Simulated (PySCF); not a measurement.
Ga(H)2(Me)(OH2) (CH7GaO), SMILES O.[CH3][GaH2] (of its parts, which are bonded in the computed structure), neutral, multiplicity 1.

Geometry optimised at ωB97X-D3(BJ)/def2-SVP. The structure was generated by enumeration; whether it is a known compound was not checked.

Two levels are set side by side: TDDFT-PBE/def2-SVPD (PySCF) and TDDFT-ωB97X/def2-SVPD (PySCF). Vertical, same geometry. The lowest singlet is HOMO→LUMO 100 % with PBE and HOMO→LUMO 69 %, HOMO→LUMO+1 17 % with the other functional; states are paired by order. Differences are taken from unrounded values.

| quantity | TDDFT-ωB97X |
|---|---|
| lowest singlet excitation (eV) | 6.40 |
| lowest triplet excitation (TDA) (eV) | 6.17 |
| first bright state (f over 0.05) (eV) | 7.62 |
| its oscillator strength | 0.13 |

**Question.** What does TDDFT-PBE give, and how far is it from TDDFT-ωB97X? (The exact figures need the calculation; the answer reports its results.)

**Answer.** 
```tsv
quantity	TDDFT-PBE	TDDFT-PBE minus TDDFT-ωB97X
lowest singlet excitation (eV)	4.68	-1.73
lowest triplet excitation (TDA) (eV)	4.56	-1.61
first bright state (f over 0.05) (eV)	6.81	-0.81
its oscillator strength	0.09	-0.04
```

Functionals without exact exchange tend to place singlet excitations lower, as here. Differences between two approximate levels are no errors against the true value.

Rough cost on one machine, each run with all the roots and properties that it gave: TDDFT-ωB97X against TDDFT-PBE about 6 times.
